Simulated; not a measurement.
At+, configuration [Xe] 4f14 5d9.5 6s2 6p4.5 (fractional occupations, a model configuration). Calculated with a radial shooting solver on a logarithmic mesh with Libxc functionals: scalar-relativistic Kohn-Sham, RPBE, spin-unpolarised, spherical densities, point nucleus.

Local quantities along the radius. ELF = 1/(1 + alpha^2) is the electron localisation function; alpha = (tau - tau_W)/tau_unif compares the Pauli kinetic energy density with that of the uniform gas; -r V(r) is the screened charge that the Kohn-Sham potential presents (atomic units); 4 pi r^2 rho is in e/bohr; s = |grad rho|/(2 (3 pi^2)^(1/3) rho^(4/3)) is the reduced gradient. tau is taken from the large components.

r (bohr)    ELF    alpha  -r V(r)  4 pi r^2 rho       s
0.001828  0.999  0.02868    84.00         33.17  0.7170
0.002163  0.999  0.03198    83.80         40.73  0.6820
0.002538  0.999  0.03609    83.58         49.04  0.6565
0.002979  0.998  0.04150    83.33         58.39  0.6382
0.003496  0.998  0.04878    83.03         68.62  0.6268
0.004102  0.997  0.05876    82.69         79.42  0.6222
0.004852  0.995  0.07365    82.27         90.83  0.6245
0.005694  0.991  0.09434    81.81         101.1  0.6336
0.006682  0.985   0.1252    81.27         109.9  0.6492
0.007842  0.971   0.1724    80.66         116.3  0.6708
0.009276  0.941   0.2515    79.93         119.7  0.6978
0.01089   0.878   0.3727    79.12         119.5  0.7228
0.01277   0.759   0.5628    78.21         116.2  0.7372
0.01499   0.588   0.8377    77.17         111.3  0.7237
0.01759   0.426    1.161    75.99         107.0  0.6612
0.02081   0.339    1.396    74.59         106.4  0.5372
0.02442   0.354    1.352    73.11         112.1  0.4008
0.02866   0.455    1.094    71.47         124.4  0.3061
0.03363   0.599   0.8180    69.66         140.8  0.2804
0.03947   0.708   0.6424    67.63         155.8  0.3106
0.04669   0.742   0.5889    65.27         163.0  0.3754
0.05479   0.688   0.6739    62.80         158.0  0.4427
0.0643    0.540   0.9223    60.11         144.1  0.4774
0.07545   0.385    1.263    57.20         131.0  0.4256
0.08854   0.358    1.339    54.11         128.7  0.2942
0.1047    0.492    1.017    50.70         140.0  0.2075
0.1229    0.654   0.7276    47.29         152.5  0.2393
0.1442    0.711   0.6373    43.72         150.5  0.3392
0.1693    0.616   0.7887    40.03         129.1  0.4500
0.1986    0.387    1.258    36.24         101.9  0.4679
0.235     0.297    1.539    32.24         89.04  0.2811
0.2757    0.469    1.064    28.56         96.25  0.1531
0.3236    0.670   0.7023    24.94         105.6  0.2095
0.3797    0.716   0.6303    21.49         98.95  0.3414
0.4456    0.619   0.7837    18.33         75.99  0.4866
0.5271    0.406    1.208    15.37         50.23  0.5686
0.6186    0.318    1.466    12.88         35.95  0.4694
0.726     0.458    1.088    10.77         30.68  0.3547
0.8519    0.633   0.7617    8.906         27.24  0.3943
0.9997    0.643   0.7453    7.260         21.72  0.5186
1.183     0.512   0.9756    5.791         14.94  0.6507
1.388     0.377    1.285    4.654         9.934  0.7009
1.629     0.365    1.319    3.781         6.957  0.6625
1.911     0.491    1.017    3.141         5.218  0.6524
2.261     0.644   0.7439    2.635         3.787  0.7691
2.653     0.686   0.6760    2.254         2.495   1.018
3.113     0.614   0.7927    1.915         1.393   1.434
3.654     0.433    1.144    1.633        0.6440   2.095
4.288     0.213    1.921    1.566        0.2464   3.181
5.072     0.062    3.895    1.546       0.07059   5.491
5.952     0.011    9.417    1.348       0.01569   10.32
6.985     0.001    28.86    1.197      0.002450   21.58
8.197     0.000    115.7    1.098     0.0002568   51.16

On this mesh the ELF has minima near r = 0.021, 0.089, 0.23, 0.62, 1.6 bohr, which separate the shells, and maxima near 0.047 (0.74), 0.14 (0.71), 0.38 (0.72), 1.00 (0.64), 2.7 (0.69).

The run behind this took 0.23 s (wall time) on one thread (processor not recorded).
